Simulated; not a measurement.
Reactions of CH8N2Si, SMILES `C[SiH](N)N`.

Calculated with an electronic-structure code (gas phase, PBE0-D4/def2-TZVP geometries, no zero-point term in ΔE). CCSD(T)/CBS is the MP2 limit (def2-TZVPP, def2-QZVPP) plus CCSD(T) − MP2 in def2-TZVPP, frozen cores. This one scheme is used for every species, atoms too. Open shells (•) are unrestricted, without spin–orbit coupling. Spin–orbit coupling would lower the free atoms: a little for C, Cl, Si. def2 core potentials past Kr. For Ge, Te outer-core shells are correlated without core-valence functions, so the limit isn't a true one: a few kJ/mol of doubt a bond, and 10 to 20 or more in all where bonds break to atoms. Scalar relativity is left out up to krypton. Each species was taken in one conformer, which may not be the lowest.

```
                                     reaction  CCSD/CBS(def2) (eV)
 `C[SiH](N)N` + H₂Te → `C[SiH](N)[TeH]` + NH₃                -0.04
`C[SiH](N)N` + GeH₄ → `N[SiH](N)[GeH3]` + CH₄                -0.11
      `C[SiH](N)N` + Cl• → `C[Si](N)N`• + HCl                -0.28
      `C[SiH](N)N` + H₂O → `C[SiH](N)O` + NH₃                -0.48
             `C[SiH](N)N` → H• + `C[Si](N)N`•                 4.33
        `C[SiH](N)N` → C• + 8 H• + 2 N• + Si•                43.89
```

Problem. Give the CCSD(T)/CBS values in the same order. (Estimate.)

Solution. The program gave: -0.07, -0.12, -0.34, -0.47, 4.33, 44.42 eV.

Largest T1 diagnostic: 0.013, for `C[Si](N)N`•.

Wall times of runs on species here (2 to 12 atoms): PBE0-D4/def2-TZVPP single point (11 runs), 0.2 to 4.1 s each; MP2/def2-QZVPP single point (5 runs), 17 to 26 s each. They ran on 2 to 4 threads of AMD EPYC 7R13 or Arm Neoverse V2 (where recorded). Some hosts were shared, so the times are rough. The program was a development build.
